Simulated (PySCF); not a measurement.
Compound: (MeGaNH)3 ring, C3H12Ga3N3.
Z-matrix (Å and degrees, PBE0-D3(BJ)/def2-SVP geometry), rows numbered from 1:
```
Ga
C   1  1.9640
N   1  1.8366  2  123.34
Ga  3  1.8363  1  126.77  2  -179.43
C   4  1.9640  3  123.90  1   179.03
N   4  1.8366  3  113.24  1    -1.18
Ga  6  1.8364  4  126.69  3     1.04
C   7  1.9636  6  123.44  4   178.99
N   1  1.8363  2  123.40  3   179.55
H   2  1.1014  1  110.20  3  -107.77
H   2  1.0997  1  111.32  3    12.15
H   2  1.1006  1  110.99  3   133.15
H   3  1.0158  1  116.65  2    -1.12
H   5  1.0995  4  111.75  3    -2.15
H   5  1.1012  4  110.21  3   118.34
H   5  1.1010  4  110.51  3  -122.95
H   6  1.0158  4  116.68  3   179.87
H   8  1.0998  7  111.52  6   162.44
H   8  1.1016  7  110.21  6   -77.72
H   8  1.1006  7  111.00  6    41.35
H   9  1.0158  1  116.84  2     0.43
```

The closed-shell ground state was solved at several levels (PySCF, density fitting, gas phase). The calculation is non-relativistic and has no spin–orbit coupling, an omission that weighs most on gallium.

```tsv
level	basis functions	HOMO (eV)	LUMO (eV)	gap (eV)	dipole (D)
B3LYP/pcSseg-1 (pcSseg-2 on Ga)	351	-6.45	-0.16	6.29	0.06
PBE/pcJ-1 (pcSseg-1 on Ga)	405	-5.40	-0.67	4.73	0.06
PBE/pcSseg-1 (pcSseg-2 on Ga)	351	-5.44	-0.72	4.72	0.05
CAM-B3LYP/def2-SVPD	330	-8.15	0.11	8.26	0.06
```

Task: What might PBE0/pcSseg-1 (pcSseg-2 on Ga) (351 basis functions) give for the same quantities?

Result: HOMO -6.70 eV, LUMO 0.15 eV, gap 6.85 eV, dipole 0.06 D.

Task: In the pcSseg-1 (pcSseg-2 on Ga) basis, how does the gap go with the fixed share of exact exchange?

Result: PBE (0 %) 4.72 eV; B3LYP (20 %) 6.29 eV; PBE0 (25 %) 6.85 eV. Each rise in the share widens the gap here.

Task: How far do the dipole and the HOMO energy spread over the levels?

Result: The dipole runs from 0.05 to 0.06 D (mean 0.06 D) and the HOMO from -8.15 to -5.40 eV.

One conformer stands for the species.

Wall time of the runs with 21 atoms in the input: B3LYP/pcSseg-1 Ga:pcSseg-2 NMR shielding, 41 s; PBE/pcJ-1 Ga:pcSseg-1 indirect spin-spin coupling, 44 s; PBE/pcSseg-1 Ga:pcSseg-2 NMR shielding, 47 s; PBE0/pcSseg-1 Ga:pcSseg-2 NMR shielding, 55 s; TDDFT CAM-B3LYP/def2-SVPD, 85 s. They ran on 2 threads of AMD EPYC 9R45. Each time covers all that its run computed. The hosts were shared, so the times are rough.
